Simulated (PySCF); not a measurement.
# $^{19}$F chemical shifts

[PySCF: structure optimised with GFN2-xTB; σ from GIAO-PBE0/pcSseg-1; a single conformation; equivalent nuclei averaged; no solvent; non-relativistic Hamiltonian]

Shieldings were converted by a linear fit to measured shifts: $^{19}$F (scatter 6.0 ppm rms, 7.0 ppm with the 5 outliers that the fit left out vs CFCl3, solution or neat liquid, with a term for F on sp3 carbon). Occasional misses reach two or three times the rms, and more in compound classes unlike the fitted ones.

**Question.** Give the $^{19}$F shifts of `C=CC/C=C/C(F)(F)C(F)(F)F`, `[H]/N=C1/CC(F)(F)CC1(F)F`, `CO[C@H]([SiH3])C(F)(F)[SiH3]`, `FC[C@H]1CN[SiH2]C1`.

**Answer.** 
```json
{"compound": "[CH2:1]=[CH:2][CH2:3]/[CH:4]=[CH:5]/[C:6]([F:7])([F:8])[C:9]([F:10])([F:11])[F:12]", "environment": "F10/11/12: fluorine of a CF3 group (×3)", "δ (ppm)": "-81.8"}
{"compound": "[CH2:1]=[CH:2][CH2:3]/[CH:4]=[CH:5]/[C:6]([F:7])([F:8])[C:9]([F:10])([F:11])[F:12]", "environment": "F7/8: fluorine of a CF2 group (×2)", "δ (ppm)": "-119.7"}
{"compound": "[H]/[N:1]=[C:2]1/[CH2:3][C:4]([F:5])([F:6])[CH2:7][C:8]1([F:9])[F:10]", "environment": "F5/6: fluorine of a CF2 group (×2)", "δ (ppm)": "-87.6"}
{"compound": "[H]/[N:1]=[C:2]1/[CH2:3][C:4]([F:5])([F:6])[CH2:7][C:8]1([F:9])[F:10]", "environment": "F9/10: fluorine of a CF2 group (×2)", "δ (ppm)": "-94.6"}
{"compound": "[CH3:1][O:2][C@H:3]([SiH3:4])[C:5]([F:6])([F:7])[SiH3:8]", "environment": "F6: fluorine of a CF2 group", "δ (ppm)": "-87.3"}
{"compound": "[CH3:1][O:2][C@H:3]([SiH3:4])[C:5]([F:6])([F:7])[SiH3:8]", "environment": "F7: fluorine of a CF2 group", "δ (ppm)": "-101.4"}
{"compound": "FC[C@H]1CN[SiH2]C1", "environment": "fluorine on an sp3 carbon", "δ (ppm)": "-213.0"}
```

**Question.** Match the shifts -74.6, -210.4, -229.0 ppm to `C[C@H](CF)OCO[SiH3]`, `CO[SiH](OC)[C@H](C)F`, `O=[P@@](O)(c1ccco1)C(F)(F)F`.

**Answer.** -74.6: O=[P@@](O)(c1ccco1)C(F)(F)F (fluorine of a CF3 group); -210.4: C[C@H](CF)OCO[SiH3] (fluorine on an sp3 carbon); -229.0: CO[SiH](OC)[C@H](C)F (fluorine on an sp3 carbon).

Timing: 7 timed runs behind this (PBE0/pcSseg-1 NMR shielding; inputs of 15 to 19 atoms) needed 45 s to 2.4 min of wall time each (median 55 s), on one thread of Arm Neoverse N1 or Arm Neoverse V1 (where recorded). Some hosts were shared with other jobs.
